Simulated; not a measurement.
Kinetic energies: the exact non-interacting value of the Kohn-Sham orbitals and orbital-free approximations, in hartree. Species: Cu [Ar] 3d10 4s1; Rn3+ [Hg] 6p3; Cd+ [Kr] 4d10 5s1; Hf4+ [Xe] 4f14. Method: non-relativistic Kohn-Sham, exchange-only PBE, spin-polarised, spherical densities, point nucleus; computed with a radial shooting solver on a logarithmic mesh with Libxc functionals. Every spin shell is full or empty, so the densities are truly spherical. Functionals are evaluated on that one density, not self-consistently.

functional,Cu,Rn3+,Cd+,Hf4+
exact,1638.96,21863.2,5464.23,14318.0
Thomas-Fermi,1533.1,20880,5171.8,13626
TF + vW,2351.6,28434,7473.2,18886
TF + vW/5,1696.8,22391,5632.1,14678
LC94,1636.5,21871,5468.4,14313
APBEK,1638.0,21876,5471.4,14317
Perdew 92,1624.2,21721,5428.0,14212
Thakkar,1629.5,21692,5434.2,14203
Pearson,1616.8,21688,5413.7,14186
LKT,2026.3,25252,6529.5,16686
PG1,1945.8,24503,6301.8,16164
DePristo-Kress,1635.2,21823,5459.8,14283
Ernzerhof,1630.5,21764,5443.1,14242

Time and hardware: 4 timed runs behind this took 0.29 to 0.43 s of wall time each, on one thread of Arm Neoverse N1. The hosts were shared, so the times are rough.
